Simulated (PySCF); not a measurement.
Someone meant to run CCSD/STO-3G (PySCF) on C$_{2}$H$_{6}$BO$_{2}$ (SMILES CO[B]OC), doublet, geometry from GFN2-xTB.

Input for PySCF:
```python
from pyscf import gto, scf, cc

mol = gto.M(
    atom='''
C     1.94644984    0.59799842    0.28473261
O     1.31633345   -0.63390703   -0.07185778
B     0.00332445   -0.81834504   -0.20905919
O    -0.87585325    0.20696569   -0.01806442
C    -2.27167056    0.13785852   -0.11124569
H     1.20515373    1.38947060    0.39223415
H     2.47657843    0.45150328    1.22710755
H     2.65933104    0.85508520   -0.50002597
H    -2.70255446   -0.03000945    0.88069122
H    -2.63289766    1.09321993   -0.49828473
H    -2.59475070   -0.66715519   -0.77797028
''',
    basis='sto-3g',
    spin=1,
    verbose=4,
)

mf = scf.UHF(mol)
mf.kernel()

mycc = cc.CCSD(mf, frozen=10)
mycc.kernel()
print('E(CCSD) = %.10f' % mycc.e_tot)
mf.analyze()
```

Output, abridged:

```
PySCF version 2.14.0

[INPUT] verbose = 4
[INPUT] num. atoms = 11
[INPUT] num. electrons = 39
[INPUT] charge = 0
[INPUT] spin (= nelec alpha-beta = 2S) = 1
[INPUT] symmetry False subgroup None
[INPUT] Mole.unit = angstrom
[INPUT] Symbol           X                Y                Z      unit          X                Y                Z       unit  Magmom
[...]
nuclear repulsion = 164.101488295049
number of shells = 21
number of NR pGTOs = 93
number of NR cGTOs = 31
basis = sto-3g
ecp = {}

******** <class 'pyscf.scf.uhf.UHF'> ********
method = UHF
initial guess = minao
damping factor = 0
level_shift factor = 0
DIIS = <class 'pyscf.scf.diis.CDIIS'>
diis_start_cycle = 1
diis_space = 8
diis_damp = 0
SCF conv_tol = 1e-09
SCF conv_tol_grad = None
SCF max_cycles = 50
direct_scf = True
direct_scf_tol = 1e-13
number electrons alpha = 20  beta = 19
Set gradient conv threshold to 3.16228e-05
init E= -251.184060870547

cycle= 1 E= -250.263041913878  delta_E= 0.921  |g|= 0.388  |ddm|= 2.89
cycle= 2 E= -250.370074666675  delta_E= -0.107  |g|= 0.129  |ddm|= 0.668
cycle= 3 E= -250.382135347159  delta_E= -0.0121  |g|= 0.0366  |ddm|= 0.178
cycle= 4 E= -250.384233197655  delta_E= -0.0021  |g|= 0.0109  |ddm|= 0.11
cycle= 5 E= -250.384452603176  delta_E= -0.000219  |g|= 0.00507  |ddm|= 0.0312
cycle= 6 E= -250.38450868787  delta_E= -5.61e-05  |g|= 0.00182  |ddm|= 0.0182
cycle= 7 E= -250.384516092189  delta_E= -7.4e-06  |g|= 0.000595  |ddm|= 0.007
cycle= 8 E= -250.384516726052  delta_E= -6.34e-07  |g|= 0.000275  |ddm|= 0.00163
cycle= 9 E= -250.384516879715  delta_E= -1.54e-07  |g|= 0.000108  |ddm|= 0.000859
cycle= 10 E= -250.384516903717  delta_E= -2.4e-08  |g|= 4.11e-05  |ddm|= 0.000373
cycle= 11 E= -250.384516907436  delta_E= -3.72e-09  |g|= 1.16e-05  |ddm|= 0.000158
cycle= 12 E= -250.38451690774  delta_E= -3.04e-10  |g|= 4e-06  |ddm|= 4.3e-05
Extra cycle  E= -250.384516907761  delta_E= -2.15e-11  |g|= 2.45e-06  |ddm|= 7.06e-06
converged SCF energy = -250.384516907761  <S^2> = 0.75577182  2S+1 = 2.0057635

******** <class 'pyscf.cc.uccsd.UCCSD'> ********
CC2 = 0
CCSD nocc = (np.int64(10), np.int64(9)), nmo = (21, 21)
frozen orbitals 10
max_cycle = 50
direct = 0
conv_tol = 1e-07
conv_tol_normt = 1e-06
diis_space = 6
diis_start_cycle = 0
diis_start_energy_diff = 1e+09
Init t2, MP2 energy = -0.110110512486571
Init E_corr(UCCSD) = -0.110110512490988
cycle = 1  E_corr(UCCSD) = -0.127804264017636  dE = -0.0176937515  norm(t1,t2) = 0.0783253
[...]
E(UCCSD) = -250.5244831913479  E_corr = -0.1399662835867952
E(CCSD) = -250.5244831913
Total Energy =                        -250.384516907761054
[...]
 ** Mulliken Spin Density (per AO)  **
spin_pop of  0 C 1s       -0.00000
spin_pop of  0 C 2s        0.01122
spin_pop of  0 C 2px       0.01408
spin_pop of  0 C 2py       0.03524
spin_pop of  0 C 2pz       0.00723
spin_pop of  1 O 1s        0.00001
spin_pop of  1 O 2s        0.01368
spin_pop of  1 O 2px      -0.01422
spin_pop of  1 O 2py      -0.01800
spin_pop of  1 O 2pz      -0.02953
spin_pop of  2 B 1s        0.00010
spin_pop of  2 B 2s        0.35033
spin_pop of  2 B 2px       0.05512
spin_pop of  2 B 2py       0.46426
spin_pop of  2 B 2pz       0.08337
spin_pop of  3 O 1s       -0.00000
spin_pop of  3 O 2s       -0.00190
spin_pop of  3 O 2px      -0.00184
spin_pop of  3 O 2py       0.05982
spin_pop of  3 O 2pz      -0.01509
spin_pop of  4 C 1s        0.00000
spin_pop of  4 C 2s        0.00099
spin_pop of  4 C 2px      -0.00249
spin_pop of  4 C 2py       0.00060
spin_pop of  4 C 2pz       0.00071
spin_pop of  5 H 1s       -0.00416
spin_pop of  6 H 1s       -0.00451
spin_pop of  7 H 1s       -0.00445
spin_pop of  8 H 1s       -0.00090
spin_pop of  9 H 1s       -0.00084
spin_pop of  10 H 1s        0.00117
 ** Mulliken Spin Density (per atom)  **
spin density of  0 C =      0.06776
spin density of  1 O =     -0.04806
spin density of  2 B =      0.95319
spin density of  3 O =      0.04099
spin density of  4 C =     -0.00018
spin density of  5 H =     -0.00416
spin density of  6 H =     -0.00451
spin density of  7 H =     -0.00445
spin density of  8 H =     -0.00090
spin density of  9 H =     -0.00084
spin density of  10 H =      0.00117
 ** Mulliken pop alpha/beta on meta-lowdin orthogonal AOs **
 ** Mulliken pop       alpha | beta **
[...]
In total            20.00000 | 19.00000
 ** Mulliken atomic charges   ( Nelec_alpha | Nelec_beta ) **
charge of  0C =      0.00712  (     3.03032      2.96256 )
charge of  1O =     -0.16701  (     4.05948      4.10754 )
charge of  2B =      0.11259  (     2.92030      1.96711 )
charge of  3O =     -0.18632  (     4.11365      4.07266 )
charge of  4C =      0.01491  (     2.99245      2.99264 )
charge of  5H =      0.04248  (     0.47668      0.48084 )
charge of  6H =      0.03739  (     0.47905      0.48356 )
charge of  7H =      0.03779  (     0.47888      0.48333 )
charge of  8H =      0.03236  (     0.48337      0.48427 )
charge of  9H =      0.03690  (     0.48113      0.48197 )
charge of  10H =      0.03178  (     0.48470      0.48352 )
Dipole moment(X, Y, Z, Debye): -0.91063,  0.60108,  0.10617
```

### Question
Diagnose this run.

### Answer
frozen counts orbitals, not electrons: 10 is the number of core electrons here, so frozen=10 freezes valence orbitals as well as the 1s cores of B, C and O (CCSD nocc = 10, 9, out of 20 alpha and 19 beta). The run ends without an error, but with the wrong result: -250.52448 Eh against -250.65235 Eh for the correct input (80.2 kcal/mol). Mend: give the number of core orbitals, or none as in the mended run.
```diff
-mycc = cc.CCSD(mf, frozen=10)
+mycc = cc.CCSD(mf)
 mycc.kernel()
```
